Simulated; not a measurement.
Trend from Mg4+ to Ra4+: ionisation energy by Delta-SCF between NIST ground configurations, and size. Method: scalar-relativistic Kohn-Sham, BLYP, spin-polarised, spherical densities, point nucleus; open shells are filled with parallel spins first (spin-orbit coupling, left out, can overturn this in heavy ions); computed with a radial shooting solver on a logarithmic mesh with Libxc functionals.

[
 {"species": "Mg4+", "configuration": "[He] 2s2 2p4", "IE (eV)": "141.08", "NIST (eV)": "141.33", "kind": "semi-emp.", "r at 0.001 e/bohr^3 (bohr)": "1.90"},
 {"species": "Ca4+", "configuration": "[Ne] 3s2 3p4", "IE (eV)": "84.108", "NIST (eV)": "84.3", "kind": "semi-emp.", "r at 0.001 e/bohr^3 (bohr)": "2.66"},
 {"species": "Sr4+", "configuration": "[Ar] 3d10 4s2 4p4", "IE (eV)": "70.227", "NIST (eV)": "71", "kind": "semi-emp.", "r at 0.001 e/bohr^3 (bohr)": "3.00"},
 {"species": "Ba4+", "configuration": "[Kr] 4d10 5s2 5p4", "IE (eV)": "58.619", "NIST (eV)": "58", "kind": "theory", "r at 0.001 e/bohr^3 (bohr)": "3.40"},
 {"species": "Ra4+", "configuration": "[Hg] 6p4", "IE (eV)": "54.280", "NIST (eV)": "53", "kind": "theory", "r at 0.001 e/bohr^3 (bohr)": "3.56"}
]

Reference values: NIST Atomic Spectra Database (exp. = measured, semi-emp. = semi-empirical, theory = theoretical value adopted there). Open shells are spherical and high-spin; term and fine-structure splittings are not resolved. Spin-orbit splitting is averaged out at the scalar-relativistic level.

Time and hardware: 10 timed runs behind this needed 0.07 to 0.43 s of wall time each (median 0.2 s), on one thread (processor not recorded).
